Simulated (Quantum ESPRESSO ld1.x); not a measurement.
Input file for ld1.x (Quantum ESPRESSO 7.5):

```
 &input
    atom='Am',
    iswitch=1,
    rel=1,
    lsd=1,
    dft='SLA-VWN',
    config='[Hg] 5f3 6p5',
    verbosity='high',
    prefix='ld1',
    max_out_wfc=37,
    file_charge='ld1.rho',
 /
```

It prints (banner and zero overlaps left out):

```
     Program LD1 v.7.5 starts

     --------------------------- All-electron run ----------------------------

     scalar relativistic calculation

     atomic number is 95.00
     dft =SLA-VWN   lsd =1 sic =0 latt =0  beta=0.20 tr2=1.0E-14
     Exchange-correlation= SLA-VWN
                           (   1   2   0   0   0   0   0)
     mesh =2145 r(mesh) =  99.29777 a.u. xmin = -8.00 dx = 0.00800
     1 Ry =  13.60569312 eV, c = 137.03599908

     n l     nl                  e(Ry)          e(Ha)          e(eV)
     1 0     1S 1( 1.00)   -9236.521574902   -4618.260787451-125669.2780720
     2 0     2S 1( 1.00)   -1754.496325322    -877.248162661 -23871.1385877
     2 1     2P 1( 3.00)   -1440.938724117    -720.469362058 -19604.9700894
     3 0     3S 1( 1.00)    -453.088913059    -226.544456529  -6164.5887085
     3 1     3P 1( 3.00)    -366.807293660    -183.403646830  -4990.6674728
     4 0     4S 1( 1.00)    -123.011402716     -61.505701358  -1673.6553960
     4 1     4P 1( 3.00)     -94.875653968     -47.437826984  -1290.8490327
     3 2     3D 1( 5.00)    -295.927549989    -147.963774994  -4026.2994318
     5 0     5S 1( 1.00)     -33.386518916     -16.693259458   -454.2467308
     5 1     5P 1( 3.00)     -24.478833296     -12.239416648   -333.0514938
     4 2     4D 1( 5.00)     -67.964177869     -33.982088934   -924.6997474
     6 0     6S 1( 1.00)     -10.351224271      -5.175612136   -140.8355809
     5 2     5D 1( 5.00)     -15.449005361      -7.724502681   -210.1944260
     4 3     4F 1( 7.00)     -39.900960767     -19.950480384   -542.8802275
     5 3     5F 1( 3.00)      -7.026697962      -3.513348981    -95.6030961
     6 1     6P 1( 3.00)      -7.852577250      -3.926288625   -106.8397563
     1 0     1S 2( 1.00)   -9236.517051582   -4618.258525791-125669.2165291
     2 0     2S 2( 1.00)   -1754.491887873    -877.245943936 -23871.0782132
     2 1     2P 2( 3.00)   -1440.933496160    -720.466748080 -19604.8989594
     3 0     3S 2( 1.00)    -453.055100108    -226.527550054  -6164.1286599
     3 1     3P 2( 3.00)    -366.772091611    -183.386045806  -4990.1885245
     4 0     4S 2( 1.00)    -122.984133306     -61.492066653  -1673.2843768
     4 1     4P 2( 3.00)     -94.849699736     -47.424849868  -1290.4959074
     3 2     3D 2( 5.00)    -295.898617727    -147.949308863  -4025.9057883
     5 0     5S 2( 1.00)     -33.273533358     -16.636766679   -452.7094840
     5 1     5P 2( 3.00)     -24.340014496     -12.170007248   -331.1627678
     4 2     4D 2( 5.00)     -67.935750241     -33.967875121   -924.3129699
     6 0     6S 2( 1.00)     -10.166871436      -5.083435718   -138.3273328
     5 2     5D 2( 5.00)     -15.285236534      -7.642618267   -207.9662376
     4 3     4F 2( 7.00)     -39.863163065     -19.931581532   -542.3659636
     5 3     5F 2( 0.00)      -6.843870875      -3.421935437    -93.1156069
     6 1     6P 2( 2.00)      -7.693505709      -3.846752855   -104.6754777

     final scf error:  3.7E-15 reached in  26 iterations

     Etot =  -60729.125066 Ry,  -30364.562533 Ha, -826261.839279 eV
     Total magnetization:    4.00 Bohr mag.

     Ekin =   72562.912596 Ry,   36281.456298 Ha,  987268.720893 eV
     Encl = -154179.640073 Ry,  -77089.820037 Ha,-2097720.868653 eV
     Eh   =   21851.541470 Ry,   10925.770735 Ha,  297305.367509 eV
     Exc  =    -963.939059 Ry,    -481.969530 Ha,  -13115.059028 eV
```

Run on one thread of a shared host, so times are rough (Intel(R) Xeon(R) Processor @ 2.60GHz): 1 s of CPU time, 1 s wall, 26 iterations on 2145 mesh points.
